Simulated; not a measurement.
W(CMe)(NH2)3 (C₂H₉N₃W), relaxed as a singlet with RKS r2SCAN-D4/def2-SVP, starting from the GFN2-xTB geometry. Force threshold 0.02 eV/Å.

In the def2 sets W takes a core potential; there is no spin–orbit coupling. The restricted singlet is unstable towards broken spin symmetry in Hartree–Fock (as tested in another run); at r2SCAN-D4/def2-SVP this wasn't settled.

Start:

```xyz
15

W     0.1804    0.7177   -0.1883
C    -0.2618   -1.0332    0.2720
C    -0.6031   -2.3929    0.6281
H    -1.2452   -2.4083    1.5118
H    -1.1335   -2.8825   -0.1919
H     0.2989   -2.9689    0.8476
N     1.3559    0.4360   -1.7535
H     1.7578    1.2551   -2.2248
H     1.6801   -0.4003   -2.2343
N     1.0682    1.3540    1.4604
H     1.4248    2.3166    1.4905
H     1.2674    0.9115    2.3546
N    -1.5968    1.4973   -0.5689
H    -1.6527    2.4815   -0.8565
H    -2.5403    1.1164   -0.5469
```

Question: Estimate the energy that the relaxation releases and the steps that it takes.

Answer: 0.30 eV, in 6 steps; 20 s on 2 threads of AMD EPYC 7R13 on a shared host. No frequencies were taken in this run, so the end may be a saddle point.

Question: Does the start keep its bonding and symmetry?

Answer: By distances, no bond broke or formed. The bond that changes most is W1–C2, from 1.86 to 1.76 Å (atoms count from 1). Point group C3v at the start, C3 at the end, both within 0.05 Å.

Question: Predict the relaxed structure.

Answer: 
```xyz
15

W     0.1746    0.6908   -0.1815
C    -0.2428   -0.9607    0.2523
C    -0.5926   -2.3456    0.6160
H    -1.2323   -2.3784    1.5159
H    -1.1420   -2.8513   -0.1979
H     0.3083   -2.9478    0.8297
N     1.3519    0.4423   -1.7428
H     1.7706    1.2327   -2.2358
H     1.6444   -0.4233   -2.1863
N     1.0630    1.3536    1.4486
H     1.4290    2.3046    1.5166
H     1.2367    0.8637    2.3211
N    -1.5840    1.4924   -0.5694
H    -1.6824    2.4671   -0.8579
H    -2.5021    1.0599   -0.5286
```
Bond lengths: 3 × N–W 1.97 Å; 1 × C–W 1.76 Å; 1 × C–C 1.47 Å; 6 × H–N 1.02 Å; 3 × C–H 1.10 Å.
